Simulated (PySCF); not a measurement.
Intended: O2Zr, charge +1, doublet, geometry from GFN2-xTB (such geometries of metal compounds can be far from the true shape) (the multiplicity is a formal guess) (all electrons, no relativity), TPSS/3-21G (PySCF).

Here is a job for PySCF.
```python
from pyscf import gto, scf, dft

mol = gto.M(
    atom='''
Zr   -0.15826003   -0.17493685   -0.22637589
O     1.46587311    0.63453628   -0.33464232
O    -0.67457295    0.24014796    1.46652175
''',
    basis='3-21g',
    charge=1,
    spin=1,
    verbose=3,
)

mf = dft.UKS(mol)
mf.xc = 'tpss'
mf.max_cycles = 200
mf.conv_tol = 1e-2
mf.kernel()
```

It wrote (shortened):

```
<class 'pyscf.dft.uks.UKS'> does not have attributes  max_cycles

converged SCF energy = -3673.38274921479  <S^2> = 0.77615908  2S+1 = 2.0259902
```

Question: Why isn't this the intended calculation, and what should change?

Answer: mf.max_cycles is no attribute (max_cycle is), and conv_tol is loose. The run ends without an error, but with the wrong result: -3673.38275 Eh against -3673.40977 Eh for the correct input (16.95 kcal/mol). Mend: drop both lines.
```diff
 mf.xc = 'tpss'
-mf.max_cycles = 200
-mf.conv_tol = 1e-2
 mf.kernel()
```
